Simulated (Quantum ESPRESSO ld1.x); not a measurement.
Valence configurations of Md+ (all share [Rn]). All-electron calculation, scalar-relativistic Kohn-Sham, LDA (Slater exchange, Perdew-Zunger correlation), spin-polarised, spherical densities, point nucleus; open shells are filled with parallel spins first. Program: ld1.x of Quantum ESPRESSO 7.5. Energies are relative to 5f13 7s1; eigenvalues in eV for spin up.

valence,E (eV),moment (Bohr magnetons),e(5f),e(6d),e(7p),e(7s)
5f14,-0.353,0,-7.222,-,-,-
5f13 7s1,0.000,2,-12.800,-,-,-10.305
5f13 6d0.5 7s0.5,1.823,2,-12.360,-6.409,-,-10.076
5f12.5 6d0.5 7s1,3.147,3,-15.316,-7.489,-,-10.903
5f13 6d1,3.661,2,-11.960,-6.168,-,-
5f12.5 7s1 7p0.5,4.060,3,-16.788,-,-6.473,-11.704
5f12 7s1 7p1,9.545,4,-20.874,-,-7.293,-13.010
5f12 6d2,10.221,4,-16.711,-7.589,-,-
5f12 6d1 7p1,12.378,4,-19.576,-9.503,-6.969,-
5f11 6d1 7p2,26.787,6,-27.688,-13.003,-8.390,-

NIST lists [Rn] 5f13 7s1 as the ground configuration; this level of theory puts 5f14 lower, by 0.353 eV. The energies are those of spherical high-spin densities, not of single terms.

Time and hardware: 10 timed runs behind this took 1 to 2.2 s of wall time each (median 1.2 s), on one thread (processor not recorded).
